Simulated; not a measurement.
Reactions of CH6AlBSe, SMILES `B[Se][AlH][CH3]`.

Isolated molecules relaxed with PBE0-D4/def2-TZVP; ΔE leaves out vibrations. CCSD(T)/CBS is the MP2 limit (def2-TZVPP, def2-QZVPP) plus CCSD(T) − MP2 in def2-TZVPP, frozen cores. This one scheme is used for every species, atoms too. DFT in def2-TZVPP. B3LYP here is the variant with VWN-RPA as its local correlation; programs differ in this. No spin–orbit coupling; open shells (•) take unrestricted orbitals. Spin–orbit coupling would lower the free atoms: a little for Al, B, C; clearly for Se. Bonds to Br, Se are less sure, by a few kJ/mol each and by 10 to 20 or more in all where they break to atoms, as the def2 sets lack core-valence functions. Scalar relativity is left out up to krypton. Each species was taken in one conformer, which may not be the lowest. Close contacts that the SMILES don't draw, and that count in the energies: H···Al 1.94 Å in `B[Se][AlH][CH3]`; Se···Al 2.75 Å in `[AlH2][BH]C[SeH]`; Br···Al 2.67 Å in `[CH3][AlH][SiH2]Br`.

```tsv
reaction	CCSD(T)/CBS(def2) (kcal/mol)
`B[Se][AlH][CH3]` + ethane → `B[Se]CC` + `[CH3][AlH2]`	40.4
`B[Se][AlH][CH3]` + `BOCF` → `B[Se]CF` + `B[O][AlH][CH3]`	-5.9
`B[Se][AlH][CH3]` → Al• + B• + C• + 6 H• + Se•	793.6
`B[Se][AlH][CH3]` + `N=C[SeH]` → `B[SeH]` + `[CH3][AlH][C](=N)[SeH]`	27.5
`B[Se][AlH][CH3]` + disilane → `B[Se][SiH2][SiH3]` + `[CH3][AlH2]`	?
`B[Se][AlH][CH3]` + `C[SiH2][CH2][AlH][SH]` → `B[Se][CH2][AlH][SH]` + `[CH3][AlH][SiH2]C`	?
`B[Se][AlH][CH3]` → `[AlH2][BH]C[SeH]`	66.4
`B[Se][AlH][CH3]` + `BOC=C` → `B[Se]C=C` + `B[O][AlH][CH3]`	?
`B[Se][AlH][CH3]` + `C=C[SiH2]Br` → `[CH3][AlH][SiH2]Br` + `B[Se]C=C`	37.7
`B[Se][AlH][CH3]` → `C[Se][BH][AlH2]`	45.6
```

(1) Fill in the missing values. (An estimate is asked.)

Largest T1 diagnostic: 0.018, for Al•.

Results:

(1) Computed: `B[Se][AlH][CH3]` + disilane → `B[Se][SiH2][SiH3]` + `[CH3][AlH2]`: +17.9 kcal/mol; `B[Se][AlH][CH3]` + `C[SiH2][CH2][AlH][SH]` → `B[Se][CH2][AlH][SH]` + `[CH3][AlH][SiH2]C`: +41.1 kcal/mol; `B[Se][AlH][CH3]` + `BOC=C` → `B[Se]C=C` + `B[O][AlH][CH3]`: -11.0 kcal/mol.

Wall-clock times of runs on species here (5 to 14 atoms): PBE0-D4/def2-TZVPP single point (21 runs), 0.65 to 6 s each on 2 to 4 threads; PBE0-D4/def2-TZVP relaxation (21 runs), 2.7 s to 2.8 min each on 2 to 4 threads; PBE0-D4/def2-TZVP vibrational analysis (13 runs), 20 s to 2.9 min each on 2 to 4 threads; CCSD(T)/def2-QZVPP single point (3 runs), 3.2 to 6.2 min each on 2 threads. They ran on various AMD EPYC, Arm Neoverse and Intel Xeon processors (where recorded). Some hosts were shared, so the times are rough. The program was a development build.
